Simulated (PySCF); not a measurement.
PySCF input (CCSD(T)/cc-pVDZ):

```python
from pyscf import gto, scf, mp, cc as ccmod

mol = gto.M(
    atom='''
    Cl   -1.08831466   -1.24132302    0.03550894
    C     0.00000000   -0.00000000    0.00000000
    Cl    1.61889286   -0.32232673   -0.04317288
    Cl   -0.53057821    1.56364975    0.00766394
    ''',
    basis='cc-pvdz',
    charge=1,
    spin=0,
    verbose=4,
)

mf = scf.RHF(mol)
mf.conv_tol = 1e-10
mf.max_cycle = 100
mf.kernel()
mp2 = mp.MP2(mf, frozen=16).run()
cc = ccmod.CCSD(mf, frozen=16)
cc.max_cycle = 100
cc.kernel()
et = cc.ccsd_t()
print(f'E(CCSD(T)) = {cc.e_tot + et:.9f}')
```

End of the output:

```
Extra cycle  E= -1416.01540942635  delta_E= -4.55e-12  |g|= 2.98e-07  |ddm|= 1.5e-06
converged SCF energy = -1416.01540942635

******** <class 'pyscf.mp.mp2.RMP2'> ********
nocc = 12, nmo = 52
frozen orbitals 16
E(RMP2) = -1416.55413134185  E_corr = -0.538721915493801
E(SCS-RMP2) = -1416.53123741533  E_corr = -0.515827988973843
E_corr(same-spin) = -0.150736511098521
E_corr(oppo-spin) = -0.38798540439528

******** <class 'pyscf.cc.ccsd.CCSD'> ********
CC2 = 0
CCSD nocc = 12, nmo = 52
frozen orbitals 16
max_cycle = 100
direct = 0
conv_tol = 1e-07
conv_tol_normt = 1e-05
diis_space = 6
diis_start_cycle = 0
diis_start_energy_diff = 1e+09
Init t2, MP2 energy = -1416.55413133844  E_corr(MP2) -0.538721912086489
Init E_corr(CCSD) = -0.53872191208653
cycle = 1  E_corr(CCSD) = -0.549858188376157  dE = -0.0111362763  norm(t1,t2) = 0.0776165
cycle = 2  E_corr(CCSD) = -0.566497316554035  dE = -0.0166391282  norm(t1,t2) = 0.0256456
cycle = 3  E_corr(CCSD) = -0.566269349558997  dE = 0.000227966995  norm(t1,t2) = 0.015344
cycle = 4  E_corr(CCSD) = -0.569018440959444  dE = -0.0027490914  norm(t1,t2) = 0.00691968
cycle = 5  E_corr(CCSD) = -0.568874864151429  dE = 0.000143576808  norm(t1,t2) = 0.00149016
cycle = 6  E_corr(CCSD) = -0.56875322748304  dE = 0.000121636668  norm(t1,t2) = 0.000309702
cycle = 7  E_corr(CCSD) = -0.568758719227415  dE = -5.49174437e-06  norm(t1,t2) = 6.90189e-05
cycle = 8  E_corr(CCSD) = -0.568762318391923  dE = -3.59916451e-06  norm(t1,t2) = 1.87425e-05
cycle = 9  E_corr(CCSD) = -0.568761257780566  dE = 1.06061136e-06  norm(t1,t2) = 5.77732e-06
cycle = 10  E_corr(CCSD) = -0.56876139176844  dE = -1.33987875e-07  norm(t1,t2) = 2.0246e-06
cycle = 11  E_corr(CCSD) = -0.568761341471271  dE = 5.02971699e-08  norm(t1,t2) = 4.40905e-07
CCSD converged
E(CCSD) = -1416.584170767823  E_corr = -0.5687613414712706
CCSD(T) correction = -0.0208113605136445
E(CCSD(T)) = -1416.604982128
```
